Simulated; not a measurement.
Se2+, configuration [Ar] 3d10 4s2 4p2.

All-electron calculation, scalar-relativistic Kohn-Sham, AM05, spin-polarised, spherical densities, point nucleus; open shells are filled with parallel spins first. Program: a radial shooting solver on a logarithmic mesh with Libxc functionals.

Energy parts (eV):
| part | energy |
|---|---|
| total | -66010.862 |
| kinetic | 67342.877 |
| electron-nucleus | -158517.963 |
| Hartree | 27454.522 |
| exchange-correlation | -2290.298 |

Orbitals (lengths in bohr, moments of r in powers of bohr; r(90%) holds 90 % of the orbital's charge):
| orbital | occ. | eigenvalue (eV) | r(90%) |
|---|---|---|---|
| 1s up | 1 | -12508.29 | 0.0789 |
| 1s down | 1 | -12508.16 | 0.0789 |
| 2s up | 1 | -1627.673 | 0.303 |
| 2s down | 1 | -1627.593 | 0.303 |
| 2p up | 3 | -1435.308 | 0.280 |
| 2p down | 3 | -1435.179 | 0.280 |
| 3s up | 1 | -235.4951 | 0.857 |
| 3s down | 1 | -235.3445 | 0.857 |
| 3p up | 3 | -175.3508 | 0.904 |
| 3p down | 3 | -175.1729 | 0.902 |
| 3d up | 5 | -75.8850 | 1.05 |
| 3d down | 5 | -75.6109 | 1.04 |
| 4s up | 1 | -38.5185 | 2.48 |
| 4s down | 1 | -36.2501 | 2.49 |
| 4p up | 2 | -26.3444 | 2.93 |
| 4p down | 0 | -24.0749 | 3.00 |

The highest occupied level is 4p up at -26.344 eV. The density falls to 0.001 e/bohr^3 at r = 3.56 bohr.

The calculation behind this took 0.19 s of wall time on one thread (processor not recorded).
